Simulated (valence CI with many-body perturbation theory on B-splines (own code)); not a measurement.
Forbidden lines of Mt⁵⁹⁺

Method: configuration interaction combined with many-body perturbation theory (CI+MBPT): four valence electrons over a frozen Dirac-Fock core [Kr] 4d10, radial functions for each j: 8 s, 8 p, 9 d, 9 f, 6 g, 3 h, 2 i, with the one-electron correlation potential Σ1, the two-electron term Σ2, the three-electron term Σ3, Breit, model QED; selected CI, second order for the rest, scaled by the run's own slope (own B-spline code, finite nucleus).

The last digits are not significant, and no measured levels were compared; by estimate large intervals hold to a few tenths of a per cent, small ones and those within an open d or f shell to about a per cent. Only levels of the ground parity were solved; by the run's estimate the other parity begins above the list, which can be wrong where configurations are misplaced. The start configuration was taken from a lighter ion of the sequence.

Lines 51 to 100 of 120 in falling wavelength, among levels below 906860 cm⁻¹, chosen from the decays that carry over 1 % of a level's rate. Wavelengths and rates use the calculated energies. Electric multipoles are in the length gauge, E1 and E2 with the static RPA response of the core. Weak lines are less certain than strong ones. Lines between different terms over intervals too small for the method are left out, as are lines whose strength nearly cancels. Branching is blank where the lifetime is uncertain.

Levels are named by their leading jj configuration (3d3/2^4 stands for four electrons in 3d with j = 3/2), which in mixed levels can hold well under half, so a name can repeat and another be missing. Letters in brackets count levels of one name in rising energy.

```tsv
λ vac (Å)	Upper	Lower	Type	A (s⁻¹)	Branch %
366.4	(4f5/2^3 4f7/2) J=3 [a]	(4f5/2^4) J=2	M1	1.67e+04	8.2
363.3	(4f5/2^2 4f7/2^2) J=7 [a]	(4f5/2^3 4f7/2) J=6 [a]	M1	3.67e+05	60.2
362.6	(4f5/2^2 4f7/2^2) J=4 [b]	(4f5/2^3 4f7/2) J=5 [b]	M1	4.00e+04	7.0
362.2	(4f5/2^2 4f7/2^2) J=8 [a]	(4f5/2^3 4f7/2) J=8	M1	3.76e+05	68.1
360.8	(4f5/2^3 4f7/2) J=2 [a]	(4f5/2^4) J=2	M1	2.80e+05	99.9
356.4	(4f5/2^2 4f7/2^2) J=8 [a]	(4f5/2^3 4f7/2) J=7	M1	1.76e+05	31.9
353.9	(4f5/2^2 4f7/2^2) J=2 [a]	(4f5/2^3 4f7/2) J=3 [b]	M1	1.99e+05	21.3
353.0	(4f5/2^2 4f7/2^2) J=1 [a]	(4f5/2^3 4f7/2) J=2 [b]	M1	3.06e+05	49.4
350.7	(4f5/2^3 4f7/2) J=3 [b]	(4f5/2^4) J=2	M1	6.19e+05	95.4
350.5	(4f5/2^2 4f7/2^2) J=4 [a]	(4f5/2^3 4f7/2) J=3 [a]	M1	2.59e+05	22.6
349.8	(4f5/2^2 4f7/2^2) J=2 [b]	(4f5/2^3 4f7/2) J=2 [b]	M1	4.77e+05	61.5
349.2	(4f5/2^2 4f7/2^2) J=6 [b]	(4f5/2^3 4f7/2) J=5 [b]	M1	1.48e+05	42.8
348.7	(4f5/2^2 4f7/2^2) J=3 [a]	(4f5/2^3 4f7/2) J=3 [b]	M1	3.32e+04	3.8
348.5	(4f5/2^2 4f7/2^2) J=5 [b]	(4f5/2^3 4f7/2) J=5 [b]	M1	2.36e+05	
343.4	(4f5/2^2 4f7/2^2) J=4 [c]	(4f5/2^3 4f7/2) J=5 [b]	M1	1.66e+04	1.9
339.2	(4f5/2^2 4f7/2^2) J=2 [a]	(4f5/2^3 4f7/2) J=3 [a]	M1	1.70e+05	18.3
339.2	(4f5/2^2 4f7/2^2) J=3 [a]	(4f5/2^3 4f7/2) J=2 [a]	M1	4.93e+05	56.8
337.4	(4f5/2^2 4f7/2^2) J=5 [a]	(4f5/2^3 4f7/2) J=6 [a]	M1	3.07e+04	3.5
336.0	(4f5/2^2 4f7/2^2) J=6 [a]	(4f5/2^3 4f7/2) J=5 [a]	M1	1.05e+06	91.2
334.5	(4f5/2^2 4f7/2^2) J=3 [a]	(4f5/2^3 4f7/2) J=3 [a]	M1	2.55e+05	29.4
334.4	(4f5/2^3 4f7/2) J=4 [a]	(4f5/2^4) J=4	M1	4.95e+05	99.9
333.3	(4f5/2^3 4f7/2) J=2 [b]	(4f5/2^4) J=2	M1	9.93e+04	99.6
332.4	(4f5/2^2 4f7/2^2) J=2 [b]	(4f5/2^3 4f7/2) J=3 [b]	M1	7.03e+04	9.1
323.8	(4f5/2^2 4f7/2^2) J=2 [b]	(4f5/2^3 4f7/2) J=2 [a]	M1	2.25e+05	29.0
322.7	(4f5/2^2 4f7/2^2) J=2 [c]	(4f5/2^3 4f7/2) J=2 [b]	M1	5.88e+04	6.9
322.4	(4f5/2^2 4f7/2^2) J=2 [a]	(4f5/2^3 4f7/2) J=1 [a]	M1	5.53e+05	59.3
320.5	(4f5/2^2 4f7/2^2) J=9	(4f5/2^3 4f7/2) J=8	M1	3.93e+05	99.9
320.4	(4f5/2^2 4f7/2^2) J=4 [b]	(4f5/2^3 4f7/2) J=3 [b]	M1	2.49e+05	43.7
316.6	(4f5/2^2 4f7/2^2) J=4 [a]	(4f5/2^3 4f7/2) J=4 [a]	M1	6.72e+05	58.7
315.1	(4f5/2^2 4f7/2^2) J=5 [a]	(4f5/2^3 4f7/2) J=4 [a]	M1	5.47e+05	62.5
314.2	(4f5/2^2 4f7/2^2) J=8 [b]	(4f5/2^3 4f7/2) J=8	M1	2.64e+03	1.4
313.3	(4f5/2^2 4f7/2^2) J=3 [b]	(4f5/2^3 4f7/2) J=2 [b]	M1	8.71e+04	
312.4	(4f5/2^3 4f7/2) J=6 [a]	(4f5/2^4) J=4	E2	3.16e+01	1.3
309.8	(4f5/2^2 4f7/2^2) J=8 [b]	(4f5/2^3 4f7/2) J=7	M1	1.87e+05	97.9
308.3	(4f5/2^2 4f7/2^2) J=4 [b]	(4f5/2^3 4f7/2) J=3 [a]	M1	1.34e+05	23.6
307.9	(4f5/2^2 4f7/2^2) J=2 [c]	(4f5/2^3 4f7/2) J=3 [b]	M1	1.65e+05	19.4
307.0	(4f5/2^2 4f7/2^2) J=1 [a]	(4f5/2^3 4f7/2) J=1 [a]	M1	3.10e+05	50.1
305.3	(4f5/2^2 4f7/2^2) J=4 [c]	(4f5/2^3 4f7/2) J=3 [b]	M1	6.50e+05	75.4
303.4	(4f5/2^2 4f7/2^2) J=3 [a]	(4f5/2^3 4f7/2) J=4 [a]	M1	3.64e+04	4.2
303.4	(4f5/2^3 4f7/2) J=3 [a]	(4f5/2^4) J=4	M1	1.85e+05	91.5
300.5	(4f5/2^2 4f7/2^2) J=2 [c]	(4f5/2^3 4f7/2) J=2 [a]	M1	2.57e+05	30.2
299.4	(4f5/2^2 4f7/2^2) J=3 [b]	(4f5/2^3 4f7/2) J=3 [b]	M1	7.24e+04	
296.8	(4f5/2^2 4f7/2^2) J=2 [c]	(4f5/2^3 4f7/2) J=3 [a]	M1	2.57e+05	30.3
296.1	(4f5/2^2 4f7/2^2) J=6 [b]	(4f5/2^3 4f7/2) J=7	M1	1.17e+04	3.4
294.4	(4f5/2^2 4f7/2^2) J=4 [c]	(4f5/2^3 4f7/2) J=3 [a]	M1	5.63e+04	6.5
292.6	(4f5/2^3 4f7/2) J=3 [b]	(4f5/2^4) J=4	M1	2.94e+04	4.5
292.4	(4f5/2^2 4f7/2^2) J=3 [b]	(4f5/2^3 4f7/2) J=2 [a]	M1	8.81e+04	
290.4	(4f5/2^2 4f7/2^2) J=6 [b]	(4f5/2^3 4f7/2) J=6 [a]	M1	1.60e+05	46.1
289.9	(4f5/2^2 4f7/2^2) J=5 [b]	(4f5/2^3 4f7/2) J=6 [a]	M1	1.47e+05	
289.7	(4f5/2^2 4f7/2^2) J=7 [b]	(4f5/2^3 4f7/2) J=8	M1	1.19e+05
```

The run behind this took 3.4 min of wall time on one thread of Intel Xeon at 2.3 GHz. The host was shared, so the time is rough.
